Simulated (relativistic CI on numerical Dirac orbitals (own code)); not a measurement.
# Level scheme of Ra27+

Calculated at this level of theory: Dirac-Coulomb-Breit CI, KLI orbitals optimised for each configuration, model QED, unscaled Slater integrals (own radial code, finite nucleus).

Configuration list (outside the closed core [Kr]): 4d10 4f14 5s, 4d10 4f14 5p, 4d10 4f13 5s2, 4d10 4f14 5d, 4d10 4f13 5s 5p, 4d10 4f14 5f, 4d10 4f14 5g, 4d10 4f13 5s 5d, 4d10 4f14 6s, 4d10 4f14 6p, 4d9 4f14 5s2, 4d10 4f13 5s 5f, 4d10 4f13 5s 6s, 4d10 4f14 6d, 4d10 4f13 5s 6p, 4d9 4f14 5s 5p, 4d10 4f14 6f, 4d10 4f14 7s. Double excitations out of closed p, d and f shells are left out; levels of such configurations are missing from the list, as are those of other unlisted configurations, and high levels can miss mixing partners.

The lowest level is 4d10 4f14 5s 2S_1/2, with 100 % of that term; Hund's rules for 4d10 4f14 5s give 2S with J = 1/2, in agreement.

```csv
No.,Configuration,Term,J,E (cm⁻¹),%,Lifetime (s),jj configuration (%)
1,4d10 4f14 5s,2S,1/2,0,100,,5s (100)
2,4d10 4f14 5p,2P°,1/2,483905,100,2.88e-11,5p1/2 (100)
3,4d10 4f13 5s2,2F°,7/2,829448,100,5.83e-01,4f7/2^7 (100)
4,4d10 4f13 5s2,2F°,5/2,897105,100,2.10e-04,4f5/2^5 4f7/2^8 (100)
5,4d10 4f14 5p,2P°,3/2,914936,100,4.19e-12,5p3/2 (100)
6,4d10 4f13 5s 5p,4D,7/2,1248764,35,4.86e-09,4f7/2^7 5s 5p1/2 (100)
7,4d10 4f13 5s 5p,2G,7/2,1284607,34,8.93e-11,4f7/2^7 5s 5p1/2 (97)
8,4d10 4f13 5s 5p,4G,9/2,1286574,37,7.62e-11,4f7/2^7 5s 5p1/2 (99)
9,4d10 4f13 5s 5p,2D,5/2,1289019,31,7.35e-11,4f7/2^7 5s 5p1/2 (96)
10,4d10 4f13 5s 5p,4G,5/2,1318514,56,1.15e-09,4f5/2^5 4f7/2^8 5s 5p1/2 (98)
11,4d10 4f13 5s 5p,2G,7/2,1356226,41,7.46e-11,4f5/2^5 4f7/2^8 5s 5p1/2 (98)
12,4d10 4f13 5s 5p,2D,5/2,1356292,33,8.75e-11,4f5/2^5 4f7/2^8 5s 5p1/2 (97)
13,4d10 4f13 5s 5p,4F,3/2,1360503,49,6.95e-11,4f5/2^5 4f7/2^8 5s 5p1/2 (99)
14,4d10 4f14 5d,2D,3/2,1673882,99,1.70e-12,5d3/2 (99)
15,4d10 4f13 5s 5p,4G,11/2,1680586,100,1.35e-06,4f7/2^7 5s 5p3/2 (100)
16,4d10 4f13 5s 5p,2D,3/2,1691575,68,3.81e-10,4f7/2^7 5s 5p3/2 (97)
17,4d10 4f13 5s 5p,4D,5/2,1695264,40,3.03e-10,4f7/2^7 5s 5p3/2 (97)
18,4d10 4f13 5s 5p,2F,7/2,1701294,33,3.75e-10,4f7/2^7 5s 5p3/2 (99)
19,4d10 4f13 5s 5p,4F,9/2,1702013,59,5.92e-10,4f7/2^7 5s 5p3/2 (100)
20,4d10 4f13 5s 5p,4D,1/2,1738892,100,1.29e-06,4f5/2^5 4f7/2^8 5s 5p3/2 (100)
21,4d10 4f14 5d,2D,5/2,1750068,83,3.61e-12,5d5/2 (83)
22,4d10 4f13 5s 5p,4D,3/2,1753137,52,2.53e-10,4f5/2^5 4f7/2^8 5s 5p3/2 (97)
23,4d10 4f13 5s 5p,2G,9/2,1757628,56,5.12e-11,4f5/2^5 4f7/2^8 5s 5p3/2 (95)
24,4d10 4f13 5s 5p,4F,5/2,1766052,33,2.72e-11,4f5/2^5 4f7/2^8 5s 5p3/2 (87)
25,4d10 4f13 5s 5p,4F,7/2,1770193,32,2.10e-10,4f5/2^5 4f7/2^8 5s 5p3/2 (99)
26,4d10 4f13 5s 5p,2D,5/2,1778663,62,3.00e-12,4f7/2^7 5s 5p3/2 (75)
27,4d10 4f13 5s 5p,2G,9/2,1778790,84,2.61e-12,4f7/2^7 5s 5p3/2 (94)
28,4d10 4f13 5s 5p,2F,7/2,1795260,73,2.30e-12,4f7/2^7 5s 5p3/2 (97)
29,4d10 4f13 5s 5p,2D,3/2,1837625,77,2.64e-12,4f5/2^5 4f7/2^8 5s 5p3/2 (98)
30,4d10 4f13 5s 5p,2G,7/2,1847248,72,2.48e-12,4f5/2^5 4f7/2^8 5s 5p3/2 (98)
```

Energies count from the lowest computed level; ° marks odd parity; lifetimes are radiative, by E1, M1, E2, M2, E3 decay to levels of this space only. Filled j subshells are mostly left out of the jj labels.

The mean weight of the leading LS term, summed over parents, in these 30 levels is 65 %, and that of the leading jj configuration (from the same eigenvectors) 97 %, so jj coupling describes them better and the LS labels are nominal.

At this charge energies of transitions that change n are usually good to better than 1 %, and those within a shell (Δn = 0) to a few per cent.

LS names give the leading component of a level, which can be under half, so a name can repeat, a term be missing and a line seem to break the LS rules.

The run behind this needed 1.5 s (wall time) on one thread of AMD EPYC 7B13 (Zen 3). The host was shared, so the time is rough.
